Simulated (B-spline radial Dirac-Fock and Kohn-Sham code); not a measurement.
# Binding energies of U⁸²⁺

System: uranium as U⁸²⁺ in the configuration 1s2 2s2 2p6; nuclear rms radius 5.8571 fm (A = 238).

Calculated with a radial finite-basis atomic code, using Dirac-Fock energy differences between relaxed states, corrected for Breit and QED terms. No correlation. Energies are counted from the vacuum level.

All terms are in eV, carry their sign (relaxation lowers the binding energy) and add up to the binding energy; ⟨r⟩ is the mean radius of the orbital in the initial state.

```tsv
subshell	−ε (Koopmans)	relaxation	Gaunt	retardation	QED	binding energy	⟨r⟩ (bohr)
K	125020.4	-28.10	-497.99	42.58	-257.91	124278.9	0.014
L1	29956.8	-3.18	-58.29	3.65	-44.52	29854.4	0.056
L2	29273.7	-5.49	-101.64	8.29	-4.47	29170.4	0.045
L3	25314.1	-3.14	-61.15	14.84	-6.73	25258.0	0.055
```

For the deepest level, K (1s), the Breit terms make up -0.366 % of the binding energy, QED -0.208 % and orbital relaxation -0.023 %.

Spin-orbit splittings: 2p 3912.4 eV.

Going to the tabulated ground configuration of the next ion removes an electron from L3 (2p3/2), computed at 25258.0 eV. NIST lists 25260 ± 170 eV as the ionisation energy of this species (theoretical), +2.02 eV from the computed value, within the stated uncertainty.
